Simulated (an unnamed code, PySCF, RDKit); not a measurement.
Noncovalent pair: GeH3I (SMILES [GeH3][I]) (first 5 atoms) with CH4 (SMILES C); geometry from B3LYP-D3(BJ)/def2-TZVP, rigid monomers moved along the line of their centres of mass till Ge1···C6 is 3.51 Å.
(charge 0, multiplicity 1):
```tsv
atom	x (Å)	y (Å)	z (Å)
Ge	-0.9660	1.1365	0.7584
I	0.2171	-0.9970	0.0510
H	0.0675	2.0284	1.4540
H	-1.5092	1.7979	-0.5139
H	-2.0998	0.7416	1.7102
C	0.0613	-0.0457	3.8973
H	0.4413	-0.6348	3.0641
H	0.4403	-0.4538	4.8332
H	0.3906	0.9876	3.7945
H	-1.0275	-0.0824	3.9015
```

Monomers are frozen at their geometry in the pair; levels with a basis set take the counterpoise correction. Rows marked so take none. RDKit's UFF carries no charges.

Rows in 3-21G carry no dispersion term and start afresh at each structure; the Pople sets are all-electron and without relativity.

Codes used: unnamed code; PySCF for 3-21G rows, the dispersion terms; RDKit for the force fields.  In def2 rows elements past Kr take small-core potentials, without spin–orbit coupling.

Problem. One of these levels gives 72.2 meV for the interaction energy. Name it.
A. HF/def2-TZVPPD
B. UFF
C. HF/3-21G (no counterpoise)
D. r2SCAN-D4/def2-TZVPPD

Solution. C, HF/3-21G (no counterpoise). The others give -24.5 (UFF), 144.2 (HF/def2-TZVPPD), -0.5 (r2SCAN-D4/def2-TZVPPD)
